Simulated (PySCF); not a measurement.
Isomers of C6H16N2Si.

All values: PBE0/pcSseg-1 (PySCF) at GFN2-xTB geometries, gas phase, one conformer each.

(1) Rank by the highest Hirshfeld charge on any atom, lowest value first.
A. `[CH3:1][CH:2]([CH3:3])[N:4]1[NH:5][CH2:6][CH2:7][C@H:8]1[SiH3:9]` with C1–C2–N4–N5 53°, C2–N4–N5–C6 -113°, N4–N5–C6–C7 -33°, N5–C6–C7–C8 35°, C6–C7–C8–Si9 -139°
B. `[CH3:1][C@@H:2]1[CH2:3][CH2:4][CH2:5][N:6]([CH3:7])[N:8]1[SiH3:9]` with C1–C2–C3–C4 179°, C2–C3–C4–C5 53°, C3–C4–C5–N6 -53°, C4–C5–N6–C7 -77°
C. `[CH3:1][SiH:2]([CH3:3])[NH:4][N:5]1[CH2:6][CH2:7][CH2:8][CH2:9]1` with C1–Si2–N4–N5 -173°, Si2–N4–N5–C6 -95°, N4–N5–C6–C7 -84°, N5–C6–C7–C8 -24°, C6–C7–C8–C9 2°, C7–C8–C9–N5 21°
D. `[CH2:1]=[C:2]([SiH2:3][NH2:4])[N:5]([CH3:6])[CH2:7][CH2:8][CH3:9]` with C1–C2–Si3–N4 -123°, C2–Si3–N4–H 178° and 44°, C1–C2–N5–C6 -159°, C2–N5–C7–C8 -78°, N5–C7–C8–C9 177°
E. `[CH3:1]/[C:2](=[N:3]\[NH:4][SiH3:5])[C:6]([CH3:7])([CH3:8])[CH3:9]` with C2–N3–N4–Si5 180°
F. `[CH3:1][Si:2]([CH3:3])([CH3:4])[N:5]1[CH2:6][CH2:7][CH2:8][NH:9]1` with Si2–N5–C6–C7 105°, N5–C6–C7–C8 14°, C6–C7–C8–N9 9°, C7–C8–N9–N5 -30°

(2) Rank by the highest IAO charge on any atom, lowest value first.
A. `[CH3:1][C@@H:2]1[CH2:3][CH2:4][CH2:5][N:6]([CH3:7])[N:8]1[SiH3:9]` with C1–C2–C3–C4 179°, C2–C3–C4–C5 53°, C3–C4–C5–N6 -53°, C4–C5–N6–C7 -77°
B. `[CH3:1][CH2:2][N:3]1[C@@H:4]([SiH3:5])[CH2:6][CH2:7][N:8]1[CH3:9]` with C1–C2–N3–C4 -172°, C2–N3–C4–Si5 109°, N3–C4–C6–C7 23°, C4–C6–C7–N8 -34°, C6–C7–N8–C9 -87°
C. `[CH3:1]/[C:2](=[N:3]\[NH:4][SiH3:5])[C:6]([CH3:7])([CH3:8])[CH3:9]` with C2–N3–N4–Si5 180°
D. `[CH3:1][N:2]([SiH3:3])[N:4]1[CH2:5][CH2:6][CH2:7][CH2:8][CH2:9]1` with C1–N2–N4–C5 -104°, N2–N4–C5–C6 167°, N4–C5–C6–C7 59°, C5–C6–C7–C8 -55°, C6–C7–C8–C9 56°
E. `[CH3:1][Si:2]([CH3:3])([CH3:4])[N:5]1[CH2:6][CH2:7][CH2:8][NH:9]1` with Si2–N5–C6–C7 105°, N5–C6–C7–C8 14°, C6–C7–C8–N9 9°, C7–C8–N9–N5 -30°
F. `[CH2:1]=[C:2]([SiH2:3][NH2:4])[N:5]([CH3:6])[CH2:7][CH2:8][CH3:9]` with C1–C2–Si3–N4 -123°, C2–Si3–N4–H 178° and 44°, C1–C2–N5–C6 -159°, C2–N5–C7–C8 -78°, N5–C7–C8–C9 177°

(3) Rank by LUMO energy, highest first.
A. `[CH3:1][CH2:2][N:3]1[C@@H:4]([SiH3:5])[CH2:6][CH2:7][N:8]1[CH3:9]` with C1–C2–N3–C4 -172°, C2–N3–C4–Si5 109°, N3–C4–C6–C7 23°, C4–C6–C7–N8 -34°, C6–C7–N8–C9 -87°
B. `[CH2:1]=[CH:2][N:3]([CH2:4][CH:5]([CH3:6])[CH3:7])[NH:8][SiH3:9]` with C1–C2–N3–C4 -164°, C2–N3–C4–C5 67°, N3–C4–C5–C6 63°, C2–N3–N8–Si9 92°
C. `[CH3:1][N:2]1[CH2:3][CH2:4][CH2:5][N:6]1[SiH:7]([CH3:8])[CH3:9]` with C5–N6–Si7–C8 -54°, C1–N2–C3–C4 -85°, N2–C3–C4–C5 -21°, C3–C4–C5–N6 0°, C4–C5–N6–Si7 -121°
D. `[CH3:1][C@@H:2]1[CH2:3][CH2:4][CH2:5][N:6]([CH3:7])[N:8]1[SiH3:9]` with C1–C2–C3–C4 179°, C2–C3–C4–C5 53°, C3–C4–C5–N6 -53°, C4–C5–N6–C7 -77°
E. `[CH2:1]=[C:2]([SiH2:3][NH2:4])[N:5]([CH3:6])[CH2:7][CH2:8][CH3:9]` with C1–C2–Si3–N4 -123°, C2–Si3–N4–H 178° and 44°, C1–C2–N5–C6 -159°, C2–N5–C7–C8 -78°, N5–C7–C8–C9 177°

Answers

(1) A (+0.293 e), B (+0.321 e), E (+0.352 e), D (+0.362 e), C (+0.395 e), F (+0.428 e).

(2) B (+0.608 e), D (+0.709 e), A (+0.728 e), C (+0.777 e), F (+0.880 e), E (+1.173 e).

(3) C (1.16 eV), D (1.03 eV), A (0.87 eV), B (0.59 eV), E (0.31 eV).

All values together:

| SMILES | μ (D) | HOMO (eV) | LUMO (eV) | lowest IAO charge (e) | highest IAO charge (e) | lowest Hirshfeld charge (e) | highest Hirshfeld charge (e) |
| --- | --- | --- | --- | --- | --- | --- | --- |
| CC(C)N1NCC[C@H]1[SiH3] | 1.38 | -5.80 | 0.78 | -0.438 (C) | +0.605 (Si) | -0.131 (C) | +0.293 (Si) |
| C=CN(CC(C)C)N[SiH3] | 1.29 | -5.61 | 0.59 | -0.581 (N) | +0.758 (Si) | -0.183 (N) | +0.345 (Si) |
| CCN1CC[C@@H](C)N1[SiH3] | 1.65 | -5.85 | 0.79 | -0.457 (N) | +0.751 (Si) | -0.138 (N) | +0.331 (Si) |
| CN1CCCN1[SiH](C)C | 1.49 | -5.99 | 1.16 | -0.731 (C) | +1.046 (Si) | -0.221 (C) | +0.391 (Si) |
| C[SiH](C)NN1CCCC1 | 1.61 | -6.40 | 0.99 | -0.731 (C) | +1.056 (Si) | -0.221 (C) | +0.395 (Si) |
| CCN1[C@@H]([SiH3])CCN1C | 1.32 | -5.84 | 0.87 | -0.421 (C) | +0.608 (Si) | -0.128 (C) | +0.295 (Si) |
| C[Si](C)(C)N1CCCN1 | 1.63 | -6.28 | 0.97 | -0.742 (C) | +1.173 (Si) | -0.224 (C) | +0.428 (Si) |
| C=C([SiH2]N)N(C)CCC | 1.16 | -5.49 | 0.31 | -0.847 (N) | +0.880 (Si) | -0.310 (N) | +0.362 (Si) |
| CN([SiH3])N1CCCCC1 | 0.63 | -6.32 | 0.91 | -0.432 (N) | +0.709 (Si) | -0.132 (N) | +0.329 (Si) |
| C[C@@H]1CCCN(C)N1[SiH3] | 1.79 | -6.14 | 1.03 | -0.442 (N) | +0.728 (Si) | -0.133 (N) | +0.321 (Si) |
| C[C@H]1CCNN1[SiH](C)C | 1.68 | -6.12 | 1.06 | -0.744 (C) | +1.039 (Si) | -0.224 (C) | +0.393 (Si) |
| C/C(=N\N[SiH3])C(C)(C)C | 1.93 | -6.22 | 0.58 | -0.531 (N) | +0.777 (Si) | -0.179 (N) | +0.352 (Si) |

Conformers: `[CH3:1][CH:2]([CH3:3])[N:4]1[NH:5][CH2:6][CH2:7][C@H:8]1[SiH3:9]` with C1–C2–N4–N5 53°, C2–N4–N5–C6 -113°, N4–N5–C6–C7 -33°, N5–C6–C7–C8 35°, C6–C7–C8–Si9 -139°; `[CH2:1]=[CH:2][N:3]([CH2:4][CH:5]([CH3:6])[CH3:7])[NH:8][SiH3:9]` with C1–C2–N3–C4 -164°, C2–N3–C4–C5 67°, N3–C4–C5–C6 63°, C2–N3–N8–Si9 92°; `[CH3:1][CH2:2][N:3]1[CH2:4][CH2:5][C@@H:6]([CH3:7])[N:8]1[SiH3:9]` with C1–C2–N3–C4 88°, C2–N3–C4–C5 86°, N3–C4–C5–C6 28°, C4–C5–C6–C7 -130°, C5–C6–N8–Si9 135°; `[CH3:1][N:2]1[CH2:3][CH2:4][CH2:5][N:6]1[SiH:7]([CH3:8])[CH3:9]` with C5–N6–Si7–C8 -54°, C1–N2–C3–C4 -85°, N2–C3–C4–C5 -21°, C3–C4–C5–N6 0°, C4–C5–N6–Si7 -121°; `[CH3:1][SiH:2]([CH3:3])[NH:4][N:5]1[CH2:6][CH2:7][CH2:8][CH2:9]1` with C1–Si2–N4–N5 -173°, Si2–N4–N5–C6 -95°, N4–N5–C6–C7 -84°, N5–C6–C7–C8 -24°, C6–C7–C8–C9 2°, C7–C8–C9–N5 21°; `[CH3:1][CH2:2][N:3]1[C@@H:4]([SiH3:5])[CH2:6][CH2:7][N:8]1[CH3:9]` with C1–C2–N3–C4 -172°, C2–N3–C4–Si5 109°, N3–C4–C6–C7 23°, C4–C6–C7–N8 -34°, C6–C7–N8–C9 -87°; `[CH3:1][Si:2]([CH3:3])([CH3:4])[N:5]1[CH2:6][CH2:7][CH2:8][NH:9]1` with Si2–N5–C6–C7 105°, N5–C6–C7–C8 14°, C6–C7–C8–N9 9°, C7–C8–N9–N5 -30°; `[CH2:1]=[C:2]([SiH2:3][NH2:4])[N:5]([CH3:6])[CH2:7][CH2:8][CH3:9]` with C1–C2–Si3–N4 -123°, C2–Si3–N4–H 178° and 44°, C1–C2–N5–C6 -159°, C2–N5–C7–C8 -78°, N5–C7–C8–C9 177°; `[CH3:1][N:2]([SiH3:3])[N:4]1[CH2:5][CH2:6][CH2:7][CH2:8][CH2:9]1` with C1–N2–N4–C5 -104°, N2–N4–C5–C6 167°, N4–C5–C6–C7 59°, C5–C6–C7–C8 -55°, C6–C7–C8–C9 56°; `[CH3:1][C@@H:2]1[CH2:3][CH2:4][CH2:5][N:6]([CH3:7])[N:8]1[SiH3:9]` with C1–C2–C3–C4 179°, C2–C3–C4–C5 53°, C3–C4–C5–N6 -53°, C4–C5–N6–C7 -77°; `[CH3:1][C@H:2]1[CH2:3][CH2:4][NH:5][N:6]1[SiH:7]([CH3:8])[CH3:9]` with N5–N6–Si7–C8 -85°, C1–C2–C3–C4 121°, C2–C3–C4–N5 -22°, C3–C4–N5–N6 36°, C4–N5–N6–Si7 112°; `[CH3:1]/[C:2](=[N:3]\[NH:4][SiH3:5])[C:6]([CH3:7])([CH3:8])[CH3:9]` with C2–N3–N4–Si5 180°.

Cost: 12 timed runs behind this (PBE0/pcSseg-1 NMR shielding; inputs of 25 atoms) needed 42 s to 3.6 min of wall time each (median 81 s), on one thread of various Arm Neoverse and Intel Xeon processors (where recorded). Some hosts were shared with other jobs.
